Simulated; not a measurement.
Reactions of `C[O][GaH][CH3]`.

Calculated with an electronic-structure code (gas phase, PBE0-D4/def2-TZVP geometries, no zero-point term in ΔE). CCSD(T)/CBS is the MP2 limit (def2-TZVPP, def2-QZVPP) plus CCSD(T) − MP2 in def2-TZVPP, frozen cores. This one scheme is used for every species, atoms too. Functionals use def2-TZVPP. No spin–orbit coupling; open shells (•) take unrestricted orbitals. Spin–orbit coupling would lower the free atoms: a little for C, F, O; clearly for Ga. Bonds to Ga are less sure, by a few kJ/mol each and by 10 to 20 or more in all where they break to atoms, as the def2 sets lack core-valence functions. Scalar relativity is left out up to krypton. One conformer a species, not always the lowest. Close contacts that the SMILES don't draw, and that count in the energies: Ga···O 2.32 Å in `C[CH](O)[GaH2]`; S···Ga 2.67 Å in `[CH3][GaH][CH2]S`.

```tsv
reaction	CCSD(T)/CBS(def2) (kJ/mol)
`C[O][GaH][CH3]` + H₂S → `C[O][GaH][SH]` + CH₄	-107
`C[O][GaH][CH3]` → `C[CH](O)[GaH2]`	123
`C[O][GaH][CH3]` + `NB(F)[SiH2]Cl` → `CNB(F)[SiH2]Cl` + `C[O][GaH2]`	?
`C[O][GaH][CH3]` + `BB(C)O` → `BB(C)OC` + `C[O][GaH2]`	90
`C[O][GaH][CH3]` + CH₃SH → `[CH3][GaH][CH2]S` + CH₃OH	67
`C[O][GaH][CH3]` → `[CH3]`• + `C[O][GaH]`•	347
`C[O][GaH][CH3]` + CH₃NH₂ → `C[NH][GaH][CH3]` + CH₃OH	?
`C[O][GaH][CH3]` → 2 C• + Ga• + 7 H• + O•	3850
`C[O][GaH][CH3]` + F• → `C[O][Ga][CH3]`• + H–F	-238
`C[O][GaH][CH3]` → `[CH2]` (triplet) + `C[O][GaH2]`	?
```

Problem. Fill in the missing values. (Estimate.)

Solution. The calculation gave: `C[O][GaH][CH3]` + `NB(F)[SiH2]Cl` → `CNB(F)[SiH2]Cl` + `C[O][GaH2]`: +68.5 kJ/mol; `C[O][GaH][CH3]` + CH₃NH₂ → `C[NH][GaH][CH3]` + CH₃OH: +11.3 kJ/mol; `C[O][GaH][CH3]` → `[CH2]` (triplet) + `C[O][GaH2]`: +475.2 kJ/mol.

Largest T1 diagnostic: 0.018, for `C[O][GaH]`•.

Wall-clock times of runs on species here (2 to 13 atoms): PBE0-D4/def2-TZVPP single point (20 runs), 0.15 to 4.9 s each on 2 to 4 threads, plus one NVIDIA H100 GPU for one of the runs; PBE0-D4/def2-TZVP vibrational analysis (17 runs), 1.2 s to 2.7 min each on 2 to 4 threads, plus one NVIDIA H100 GPU for one of the runs. They ran on various AMD EPYC, Arm Neoverse and Intel Xeon processors (where recorded). Some hosts and some GPUs were shared with other jobs. The program was a development build.
